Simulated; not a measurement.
`CN[SiH](F)OC` + `[OH][GeH]([F])[F]` → `C[O][GeH]([F])[F]` + `CO[SiH](N)F`  (substitution at a C–N bond)

Gas-phase electronic energies from the program, PBE0-D4/def2-TZVP geometries. CBS: MP2 limit from def2 TZ/QZ plus the TZ coupled-cluster correction, frozen cores. Functionals use def2-TZVPP. B3LYP here is the variant with VWN-RPA as its local correlation; programs differ in this. For Ge outer-core shells are correlated without core-valence functions, which leaves a few kJ/mol of doubt a bond. Scalar relativity is left out up to krypton. Each species was taken in one conformer, which may not be the lowest.

`CN[SiH](F)OC`:

```xyz
14

C     2.304    1.225    0.144
N     1.333    0.156    0.214
Si   -0.293    0.282   -0.209
F    -0.589    0.202   -1.784
O    -1.046   -0.985    0.480
C    -2.318   -1.474    0.115
H     2.915    1.268    1.051
H     2.974    1.135   -0.718
H     1.789    2.184    0.058
H     1.720   -0.759    0.381
H    -0.815    1.609    0.186
H    -2.408   -1.593   -0.969
H    -2.456   -2.447    0.589
H    -3.111   -0.803    0.463
```

`[OH][GeH]([F])[F]`:

```xyz
6

O     1.346    0.213   -0.291
Ge   -0.267   -0.306    0.109
F    -1.335    0.112   -1.174
F    -0.851    0.621    1.435
H     1.418    1.152   -0.486
H    -0.312   -1.792    0.407
```

`C[O][GeH]([F])[F]`:

Z-matrix (Å, degrees):
```
C
O 1 1.421
H 1 1.094 2 111.4
H 1 1.091 2 107.2 3 -118.9
H 1 1.094 2 111.4 3 122.1
Ge 2 1.737 1 120.9 3 -61.0
F 6 1.722 2 109.2 1 -56.1
F 6 1.722 2 109.2 1 56.4
H 6 1.517 2 111.7 1 -179.8
```

`CO[SiH](N)F`:

Cartesian coordinates in Å:
```
C 1.056 -1.584 -0.144
O -0.011 -0.770 0.289
Si -0.367 0.698 -0.312
N -1.421 1.424 0.785
F 1.027 1.465 -0.512
H 2.000 -1.032 -0.165
H 0.864 -1.989 -1.144
H 1.152 -2.418 0.553
H -0.978 0.681 -1.658
H -2.007 2.199 0.529
H -1.314 1.326 1.780
```

```
             level  ΔE (kJ/mol)  difference from CCSD(T)/CBS
           BLYP-D4         12.6                         -2.7
            B97M-V         13.2                         -2.1
          B3LYP-D4         13.5                         -1.8
            B2PLYP         13.9                         -1.4
              PBE0         17.4                          2.1
             B3LYP         12.7                         -2.6
RPA@PBE/def2-TZVPP         13.3                         -2.0
     CCSD/def2-SVP         15.8                          0.5
SCS-MP2/def2-TZVPP         15.3                          0.0
     MP2/CBS(def2)         17.7                          2.4
       CCSD(T)/CBS         15.3                            0
```

Largest T1 diagnostic among the species: 0.012.

Leaving LDA and LC-ωPBE aside and taking each functional with its dispersion term where it has one, the values, not all of them listed here, spread over 5.3 kJ/mol, from BLYP-D4 to PBE-QIDH. LDA lies +3.2 kJ/mol from PBE without D4. In def2-TZVPP, CCSD(T) changes the Hartree–Fock value by +5.5 kJ/mol (the triples alone add +0.2 kJ/mol) and MP2 changes it by +8.0 kJ/mol.

CCSD(T)/CBS has its own doubt, a few kJ/mol and more with outer-core shells, so smaller differences from it don't rank the levels.

Wall-clock times of runs on species here (6 to 14 atoms): BLYP-D4/def2-TZVPP single point (4 runs), 1.7 to 4 s each on 2 to 4 threads, plus one NVIDIA H100 GPU for one of the runs; B3LYP-D4/def2-TZVPP single point (4 runs), 2.6 to 8 s each on 2 to 4 threads, plus one NVIDIA H100 GPU for one of the runs; LC-wPBE/def2-TZVPP single point (2 runs), 3.7 to 6.5 s each on 2 to 4 threads, plus one NVIDIA H100 GPU for one of the runs; B97M-V/def2-TZVPP single point (4 runs), 4.2 to 15 s each on 2 to 4 threads, plus one NVIDIA H100 GPU for one of the runs; CCSD(T)/def2-TZVPP single point (4 runs), 2.1 s to 5.6 min each on 2 to 4 threads, plus one NVIDIA H100 GPU for 2 of the runs; PBE0-D4/def2-TZVP vibrational analysis (4 runs), 73 s to 3.4 min each on 2 to 4 threads, plus one NVIDIA H100 GPU for one of the runs. They ran on AMD EPYC 7R13 or Arm Neoverse N1 (where recorded). Some hosts and some GPUs were shared with other jobs. The program was a development build.
